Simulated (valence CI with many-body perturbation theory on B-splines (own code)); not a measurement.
## Level structure of Bh56+

Computed by configuration interaction combined with many-body perturbation theory (CI+MBPT): five valence electrons over a frozen Dirac-Fock core [Kr] 4d10, a basis of 7 s, 7 p, 7 d, 7 f, 4 g, 2 h functions for each j, with the one-electron correlation potential Σ1 (screened to all orders), the two-electron term Σ2, the three-electron term Σ3, Breit, model QED; selected single and double excitations, second order for the rest, scaled by the run's own slope (own B-spline code, finite nucleus).

The last digits are not significant, and no measured levels were compared; by estimate large intervals hold to a few tenths of a per cent, small ones and those within an open d or f shell to about a per cent. Among the levels kept, up to 940 cm⁻¹ of a level comes from second order outside the variational space, and about a tenth of that is noise between levels of different J, which matters for small intervals. Only levels of the ground parity were solved; by the run's estimate the other parity begins above the list, which can be wrong where configurations are misplaced. The start configuration was taken from a lighter ion of the sequence.

Levels 136 to 180 of 193, with energies above the lowest level, (4f5/2^5) J=5/2. "Leading %" is the weight of the configuration and term that name the level; weights of strongly mixed levels are sums over their largest components and can fall short. In the jj column 3d3/2^4 stands for four electrons in 3d with j = 3/2.

```
No.  Configuration  Term     J  E (cm⁻¹)  Leading %              Leading jj      g
136            4f⁵   ⁴F°   3/2   1025400         44  4f5/2^2 4f7/2^3 (95 %)  0.975
137            4f⁵   ²I°  11/2   1033500         50  4f5/2^2 4f7/2^3 (97 %)  1.062
138            4f⁵   ⁴G°   5/2   1044200         27  4f5/2^2 4f7/2^3 (92 %)  1.003
139            4f⁵   ²K°  13/2   1046500         48  4f5/2^2 4f7/2^3 (87 %)  1.009
140            4f⁵   ²P°   1/2   1053400         47  4f5/2^2 4f7/2^3 (66 %)  0.466
141            4f⁵   ²L°  15/2   1056000         31    4f5/2 4f7/2^4 (80 %)  1.091
142            4f⁵   ²G°   7/2   1058100         45  4f5/2^2 4f7/2^3 (78 %)  1.044
143            4f⁵   ⁴I°  13/2   1060900         40    4f5/2 4f7/2^4 (90 %)  1.081
144            4f⁵   ²H°   9/2   1076300         43  4f5/2^2 4f7/2^3 (78 %)  1.044
145            4f⁵   ²K°  15/2   1076700         69  4f5/2^2 4f7/2^3 (82 %)  1.056
146            4f⁵   ⁴G°   7/2   1080100         38  4f5/2^2 4f7/2^3 (68 %)  1.031
147            4f⁵   ⁴K°  17/2   1083800         46    4f5/2 4f7/2^4 (99 %)  1.099
148            4f⁵   ²F°   5/2   1087700         73  4f5/2^2 4f7/2^3 (70 %)  0.934
149            4f⁵   ⁴G°   7/2   1094100         36    4f5/2 4f7/2^4 (68 %)  1.005
150            4f⁵   ²M°  19/2   1095000         43    4f5/2 4f7/2^4 (99 %)  1.073
151            4f⁵   ²N°  21/2   1095900         52    4f5/2 4f7/2^4 (99 %)  1.051
152            4f⁵   ⁴G°  11/2   1096800         35    4f5/2 4f7/2^4 (92 %)  1.175
153            4f⁵   ²H°   9/2   1098700         23    4f5/2 4f7/2^4 (91 %)  1.071
154            4f⁵   ²D°   3/2   1101400         46  4f5/2^2 4f7/2^3 (55 %)  1.077
155            4f⁵   ⁴D°   5/2   1125400         34    4f5/2 4f7/2^4 (91 %)  1.223
156            4f⁵   ⁴D°   1/2   1127700         50    4f5/2 4f7/2^4 (72 %)  0.531
157            4f⁵   ²I°  13/2   1130900         43    4f5/2 4f7/2^4 (96 %)  1.078
158            4f⁵   ⁴G°  11/2   1134500         34    4f5/2 4f7/2^4 (83 %)  1.087
159            4f⁵   ²G°   9/2   1136200         38  4f5/2^2 4f7/2^3 (50 %)  1.046
160            4f⁵   ²P°   3/2   1141500         39    4f5/2 4f7/2^4 (50 %)  1.196
161            4f⁵   ²K°  15/2   1153600         53    4f5/2 4f7/2^4 (88 %)  1.038
162            4f⁵   ²F°   7/2   1154300         50    4f5/2 4f7/2^4 (89 %)  1.090
163            4f⁵   ²H°  11/2   1155500         54  4f5/2^2 4f7/2^3 (78 %)  1.073
164            4f⁵   ²G°   9/2   1157100         35    4f5/2 4f7/2^4 (53 %)  1.030
165            4f⁵   ²F°   5/2   1160400         49    4f5/2 4f7/2^4 (96 %)  0.958
166            4f⁵   ²D°   3/2   1164300         32    4f5/2 4f7/2^4 (86 %)  1.310
167            4f⁵   ²H°   9/2   1168500         38    4f5/2 4f7/2^4 (85 %)  0.996
168            4f⁵   ²F°   5/2   1179900         24    4f5/2 4f7/2^4 (91 %)  1.119
169            4f⁵   ²P°   3/2   1185600         44  4f5/2^2 4f7/2^3 (51 %)  1.013
170            4f⁵   ²H°  11/2   1189000         53    4f5/2 4f7/2^4 (95 %)  1.053
171            4f⁵   ²I°  13/2   1195300         29    4f5/2 4f7/2^4 (95 %)  1.063
172            4f⁵   ⁴D°   7/2   1205900         19    4f5/2 4f7/2^4 (90 %)  1.133
173            4f⁵   ⁴D°   7/2   1235500         26    4f5/2 4f7/2^4 (80 %)  1.130
174            4f⁵   ²H°  11/2   1236200         55    4f5/2 4f7/2^4 (90 %)  1.052
175            4f⁵   ²L°  17/2   1240000         56    4f5/2 4f7/2^4 (96 %)  1.044
176            4f⁵   ²D°   5/2   1240700         48  4f5/2^2 4f7/2^3 (72 %)  1.047
177            4f⁵   ²F°   7/2   1248500         54  4f5/2^2 4f7/2^3 (70 %)  1.074
178            4f⁵   ²I°  13/2   1249400         49    4f5/2 4f7/2^4 (97 %)  1.051
179            4f⁵   ⁴F°   9/2   1254100         27    4f5/2 4f7/2^4 (96 %)  1.140
180            4f⁵   ²K°  15/2   1261000         52    4f5/2 4f7/2^4 (94 %)  1.056
```

Where two levels of one J and parity lie close, their mixing, g and order are uncertain.

Cost: the calculation behind this needed 6.1 min of wall time on one thread of Intel Xeon at 2.3 GHz. The host was shared with other jobs, which can slow a run.
